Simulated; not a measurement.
Fm, configuration [Rn] 5f12 7s2. Calculated with a radial shooting solver on a logarithmic mesh with Libxc functionals: scalar-relativistic Kohn-Sham, PBEsol, spin-polarised, spherical densities, finite nucleus; open shells are filled with parallel spins first (spin-orbit coupling, left out, can overturn this in heavy ions); Fermi nuclear charge, rms radius 5.89 fm (estimated from 0.836 A^(1/3) + 0.57 fm).

Radial electron density D(r) = 4 pi r^2 rho(r):

r (bohr)   D(r) (e/bohr)    spin D(r)
0.0008216          27.38   0.00000145
0.001141           40.37   0.00000209
0.001596           58.39   0.00000290
0.002216           80.66   0.00000376
0.003076           106.0   0.00000441
0.00427            130.1   0.00000428
0.005975           146.3   0.00000230
0.008294           147.3  -0.00000320
0.01151            135.7   -0.0000167
0.01611            129.5   -0.0000567
0.02237            152.4    -0.000182
0.03105            192.4    -0.000470
0.04345            195.4    -0.000102
0.06031            162.6      0.00838
0.08372            177.4       0.0576
0.1162             192.9        0.220
0.1626             134.9        0.506
0.2258             140.9        0.561
0.3134             124.4        0.126
0.4386             58.96        0.188
0.6088             51.49         1.47
0.8452             35.50         2.20
1.183              19.02         1.48
1.642              9.159        0.546
2.279              3.015        0.116
3.164              1.058       0.0153
4.427             0.4731     -0.00301
6.146             0.1253     -0.00268
8.532            0.01346    -0.000509
11.94          0.0003984   -0.0000237

D(r) has 5 maxima, at r = 0.00718, 0.0373, 0.106, 0.255, 0.558 bohr, and minima at 0.0151, 0.0659, 0.183, 0.540 bohr, inside which lie 1.82, 10.68, 30.16, 64.36 electrons.

The calculation behind this took 0.43 s on one thread (processor not recorded).
